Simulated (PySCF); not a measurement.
**Computed vibrations of [Ra(HCN)]2+**

[Ra(HCN)]2+ (singlet). PySCF 2.14.0, RKS PBE0, Ra CRENBL with ECP78, N def2-SVP, C def2-SVP, H def2-SVP; non-relativistic Hamiltonian with scalar-relativistic core potentials where named; density fitting; no spin-orbit coupling. Central differences of gradients.

```xyz
4

Ra    0.0000    0.0000   -0.3592
N     0.0000    0.0000    2.4096
C     0.0000    0.0000    3.5624
H     0.0000    0.0000    4.6543
```

Run from Python with OMP_NUM_THREADS=2. Where DIIS fails, smearing, a level shift and second-order steps follow.
It took 9.5 s on 2 threads of Arm Neoverse V2 (shared host).

Question: What are the harmonic wavenumbers and infrared intensities?

Answer: Modes are labelled in C∞v; negative numbers are unstable modes, those under 60 cm⁻¹ near the noise; a finer grid moves soft modes by up to 10 cm⁻¹.
| cm⁻¹ | km/mol | symmetry |
| --- | --- | --- |
| 183 | 53.0 | π |
| 183 | 53.0 | π |
| 226 | 15.8 | σ+ |
| 840 | 22.1 | π |
| 840 | 22.1 | π |
| 2249 | 170.6 | σ+ |
| 3373 | 164.1 | σ+ |

Question: Is this a minimum?

Answer: Yes. Ideal gas at 298.15 K and 1 bar: S = 282.7 J/(mol K), Cp = 57.2 J/(mol K), H − H(0 K) = 13.5 kJ/mol (rigid rotor, harmonic modes, spin degeneracy alone).
